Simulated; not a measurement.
Reaction (ligand exchange at the Si–N bond): `N[Si@H]1O[C@H]1Cl` + H₂S → `S[Si@H]1O[C@@H]1Cl` + NH₃

Calculated with an electronic-structure code (gas phase, PBE0-D4/def2-TZVP geometries, no zero-point term in ΔE). CCSD(T)/CBS is the MP2 limit (def2-TZVPP, def2-QZVPP) plus CCSD(T) − MP2 in def2-TZVPP, frozen cores. This one scheme is used for every species. DFT in def2-TZVPP. B3LYP here is the variant with VWN-RPA as its local correlation; programs differ in this. HSE06 is defined as in plane-wave codes. Each species was taken in one conformer, which may not be the lowest.

```csv
level,ΔE (kJ/mol),difference from CCSD(T)/CBS
LDA (SPW92),10.8,-0.8
PBE-D4,1.2,-10.4
revPBE-D4,0.7,-10.9
BLYP-D4,9.8,-1.8
r2SCAN-D4,8.5,-3.1
B97M-V,8.2,-3.4
PBE0-D4,6.0,-5.6
r2SCANh-D4,9.6,-2.0
r2SCAN0-D4,11.4,-0.2
HSE06-D4,5.7,-5.9
BHLYP-D4,18.4,6.8
CAM-B3LYP-D4,20.4,8.8
ωB97X-V,14.8,3.2
ωB97M-V,14.8,3.2
PBE-QIDH,9.9,-1.7
PBE,1.6,-10.0
revPBE,-1.3,-12.9
BLYP,10.2,-1.4
r2SCAN,8.5,-3.1
PBE0,6.5,-5.1
B3LYP,14.2,2.6
r2SCANh,9.8,-1.8
r2SCAN0,11.5,-0.1
HSE06,6.2,-5.4
CAM-B3LYP,21.1,9.5
RPA@PBE/def2-TZVPP,12.8,1.2
HF/def2-SVP,28.3,16.7
MP2/def2-SVP,14.8,3.2
CCSD/def2-SVP,17.7,6.1
CCSD(T)/def2-SVP,15.0,3.4
HF/def2-TZVPP,26.0,14.4
MP2/def2-TZVPP,10.5,-1.1
SCS-MP2/def2-TZVPP,14.0,2.4
CCSD(T)/def2-TZVPP,12.7,1.1
HF/def2-QZVPP,27.0,15.4
MP2/def2-QZVPP,10.2,-1.4
SCS-MP2/def2-QZVPP,13.7,2.1
HF/CBS(def2),27.1,15.5
MP2/CBS(def2),9.5,-2.1
CCSD/CBS(def2),15.0,3.4
CCSD(T)/CBS,11.6,0
```

Largest T1 diagnostic among the species: 0.014.

From PBE to PBE0 (25 % exact exchange), in def2-TZVPP and without D4, ΔE moves by +4.9 kJ/mol. At CCSD(T), def2-SVP lies +3.4 kJ/mol from the extrapolated value and def2-TZVPP +1.1 kJ/mol. In def2-TZVPP, CCSD(T) changes the Hartree–Fock value by −13.4 kJ/mol (the triples alone add −3.4 kJ/mol) and MP2 changes it by −15.5 kJ/mol.

CCSD(T)/CBS has its own doubt, a few kJ/mol and more with outer-core shells, so smaller differences from it don't rank the levels.

Wall times of runs on species here (3 to 9 atoms): BLYP-D4/def2-TZVPP single point (4 runs), 0.2 to 2.3 s each; B3LYP-D4/def2-TZVPP single point (4 runs), 0.25 to 4.3 s each; B97M-V/def2-TZVPP single point (4 runs), 0.55 to 9.1 s each; PBE0-D4/def2-TZVP vibrational analysis (4 runs), 2.9 s to 2.1 min each. They ran on 2 to 4 threads of various AMD EPYC and Arm Neoverse processors (where recorded). Some hosts were shared with other jobs. The program was a development build.
